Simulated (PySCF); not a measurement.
Positional isomers: butadiene amino+boryl. Isolated molecules, 0 K electronic values unless said otherwise. One relaxed conformer stands for each flexible species; it need not be the lowest. Strings in code marks are SMILES.

Calculation: PBE0-D4/def2-TZVP (PySCF 2.14.0). All candidates: neutral, multiplicity 1. Excitations are Tamm–Dancoff values on a coarser integration grid. The basis has no diffuse functions, so Rydberg states are missing or too high.

The LUMO is -0.94 eV and the S1 excitation (TDA) is 4.72 eV. The brightest of the four lowest singlets (TDA) is 5.38 eV.

Problem. Identify which member has these values.
A) `B/C(C=C)=C/N`
B) `B/C=C(\N)C=C`
C) `B/C(N)=C\C=C`
D) `B/C=C\C=C/N`

Solution. A, `B/C(C=C)=C/N`. The others give `B/C(N)=C\C=C`: -2.12 eV, 3.48 eV, 3.48 eV; `B/C=C(\N)C=C`: -1.99 eV, 4.29 eV, 4.29 eV; `B/C=C\C=C/N`: -1.78 eV, 4.07 eV, 4.07 eV
